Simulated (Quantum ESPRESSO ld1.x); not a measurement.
The run below uses ld1.x (Quantum ESPRESSO 7.5).

```
 &input
    atom='Am',
    iswitch=1,
    rel=1,
    dft='PBESOL',
    config='[Rn] 5f7 7s2',
    verbosity='high',
    prefix='ld1',
    max_out_wfc=37,
    file_charge='ld1.rho',
 /
```

Standard output:

```
     Program LD1 v.7.5 starts

     --------------------------- All-electron run ----------------------------

     scalar relativistic calculation

     atomic number is 95.00
     dft =PBESOL   lsd =0 sic =0 latt =0  beta=0.20 tr2=1.0E-14
     Exchange-correlation= PBESOL
                           (   1   4  10   8   0   0   0)
     mesh =2145 r(mesh) =  99.29777 a.u. xmin = -8.00 dx = 0.00800
     1 Ry =  13.60569312 eV, c = 137.03599908

     n l     nl                  e(Ry)          e(Ha)          e(eV)
     1 0     1S 1( 2.00)   -9233.000784332   -4616.500392166-125621.3752760
     2 0     2S 1( 2.00)   -1747.717968144    -873.858984072 -23778.9143401
     2 1     2P 1( 6.00)   -1433.614279403    -716.807139702 -19505.3159423
     3 0     3S 1( 2.00)    -445.737220083    -222.868610042  -6064.5638299
     3 1     3P 1( 6.00)    -359.298613545    -179.649306773  -4888.5066754
     4 0     4S 1( 2.00)    -115.614607215     -57.807303607  -1573.0168663
     4 1     4P 1( 6.00)     -87.440279642     -43.720139821  -1189.6856114
     3 2     3D 1(10.00)    -288.375461618    -144.187730809  -3923.5480350
     5 0     5S 1( 2.00)     -25.957680887     -12.978840444   -353.1722403
     5 1     5P 1( 6.00)     -17.102080534      -8.551040267   -232.6856595
     4 2     4D 1(10.00)     -60.495578924     -30.247789462   -823.0842821
     6 0     6S 1( 2.00)      -3.740680825      -1.870340412    -50.8945554
     5 2     5D 1(10.00)      -8.167012825      -4.083506412   -111.1178702
     4 3     4F 1(14.00)     -32.393348148     -16.196674074   -440.7339541
     6 1     6P 1( 6.00)      -1.682915321      -0.841457661    -22.8972294
     5 3     5F 1( 7.00)      -0.187805090      -0.093902545     -2.5552184
     7 0     7S 1( 2.00)      -0.287262929      -0.143631465     -3.9084113

     final scf error:  7.7E-15 reached in  34 iterations

     Etot =  -60766.320124 Ry,  -30383.160062 Ha, -826767.903816 eV

     Ekin =   72617.744393 Ry,   36308.872197 Ha,  988014.745495 eV
     Encl = -154913.052769 Ry,  -77456.526385 Ha,-2107699.456724 eV
     Eh   =   22515.574838 Ry,   11257.787419 Ha,  306340.001729 eV
     Exc  =    -986.586585 Ry,    -493.293293 Ha,  -13423.194316 eV

     normalization and overlap integrals

     s(1S/1S) =  1.000000  <r> =   0.0130  <r2> =    0.0002  r(max) =   0.0076
     s(1S/2S) = -0.058847
     s(1S/3S) = -0.025653
     s(1S/4S) = -0.013091
     s(1S/5S) = -0.006677
     s(1S/6S) = -0.002969
     s(1S/7S) = -0.000877
     s(2S/2S) =  1.000000  <r> =   0.0545  <r2> =    0.0035  r(max) =   0.0459
     s(2S/3S) = -0.017012
     s(2S/4S) = -0.008248
     s(2S/5S) = -0.004155
     s(2S/6S) = -0.001842
     s(2S/7S) = -0.000544
     s(2P/2P) =  1.000000  <r> =   0.0513  <r2> =    0.0032  r(max) =   0.0397
     s(2P/3P) = -0.012667
     s(2P/4P) = -0.005866
     s(2P/5P) = -0.002832
     s(2P/6P) = -0.001093
     s(3S/3S) =  1.000000  <r> =   0.1408  <r2> =    0.0227  r(max) =   0.1298
     s(3S/4S) = -0.006152
     s(3S/5S) = -0.002974
     s(3S/6S) = -0.001306
     s(3S/7S) = -0.000385
     s(3P/3P) =  1.000000  <r> =   0.1459  <r2> =    0.0247  r(max) =   0.1340
     s(3P/4P) = -0.005010
     s(3P/5P) = -0.002321
     s(3P/6P) = -0.000888
     s(4S/4S) =  1.000000  <r> =   0.3039  <r2> =    0.1042  r(max) =   0.2888
     s(4S/5S) = -0.002192
     s(4S/6S) = -0.000937
     s(4S/7S) = -0.000275
     s(4P/4P) =  1.000000  <r> =   0.3289  <r2> =    0.1228  r(max) =   0.3104
     s(4P/5P) = -0.001753
     s(4P/6P) = -0.000655
     s(3D/3D) =  1.000000  <r> =   0.1329  <r2> =    0.0206  r(max) =   0.1097
     s(3D/4D) = -0.003683
     s(3D/5D) = -0.001516
     s(5S/5S) =  1.000000  <r> =   0.6256  <r2> =    0.4373  r(max) =   0.5982
     s(5S/6S) = -0.000632
     s(5S/7S) = -0.000183
     s(5P/5P) =  1.000000  <r> =   0.7065  <r2> =    0.5602  r(max) =   0.6637
     s(5P/6P) = -0.000433
     s(4D/4D) =  1.000000  <r> =   0.3406  <r2> =    0.1334  r(max) =   0.3129
     s(4D/5D) = -0.001283
     s(6S/6S) =  1.000000  <r> =   1.3846  <r2> =    2.1439  r(max) =   1.2588
     s(6S/7S) = -0.000101
     s(5D/5D) =  1.000000  <r> =   0.8243  <r2> =    0.7718  r(max) =   0.7484
     s(4F/4F) =  1.000000  <r> =   0.3339  <r2> =    0.1300  r(max) =   0.2709
     s(4F/5F) = -0.000624
     s(6P/6P) =  1.000000  <r> =   1.7453  <r2> =    3.4418  r(max) =   1.5252
     s(5F/5F) =  1.000000  <r> =   1.3664  <r2> =    2.4197  r(max) =   0.9590
     s(7S/7S) =  1.000000  <r> =   4.0546  <r2> =   18.6702  r(max) =   3.4217

     ------------------------ End of All-electron run ------------------------
```

Run on one thread of a shared host, so times are rough (Intel(R) Xeon(R) Processor @ 2.60GHz): 0.86 s of CPU time, 1.2 s wall, 34 iterations on 2145 mesh points.
